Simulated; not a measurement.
```yaml
crystal:
  periodic: [false, false, false]
  atoms:
    - {symbol: Al, position_ang: [-1.613189, 0.340829, 0.469936]}
    - {symbol: Al, position_ang: [0.111028, -0.239138, -1.694062]}
    - {symbol: Al, position_ang: [1.038716, 1.315987, 0.356369]}
    - {symbol: Al, position_ang: [0.447534, -1.416526, 0.854867]}
    - {symbol: Te, position_ang: [1.842185, 1.657100, -2.075307]}
    - {symbol: Te, position_ang: [2.444137, -0.165542, 1.991518]}
    - {symbol: Te, position_ang: [-2.450410, 0.166041, -1.996921]}
    - {symbol: Te, position_ang: [0.902781, -2.714883, -1.358309]}
    - {symbol: Te, position_ang: [-0.927072, 2.716422, 1.338786]}
    - {symbol: Te, position_ang: [-1.795709, -1.660300, 2.113122]}
basis:
  gaussian: {orbitals: def2-TZVPD, initial_orbitals: start.molden}
total_charge: -1
magnetization: {spin_polarized: true, initial_magnetization: 1}
hamiltonian: {xc: pbe0, dispersion: d4}
scf: {omitted_lower_state_checks: [starts]}
output: {orbitals: {seedname: orbitals}}
```

The file start.molden holds the orbitals of an earlier run on this structure, at another level or in another basis.

```sh
$ dft run in.yaml --threads 4 --pin off --events-out ev --progress --plain --max-ram 6963MiB
```

(1) Does this run fit into the memory that it is given?

## Answers

(1) No. It has 526 basis functions, and the program plans for 13 GiB where 7 GiB are given.

Time and hardware: the PBE0-D4/def2-TZVPD single point behind this (10 atoms in its input) lasted 31 s of wall time on 4 threads of Arm Neoverse V1. The host was shared, so the time is rough. The program was a development build.
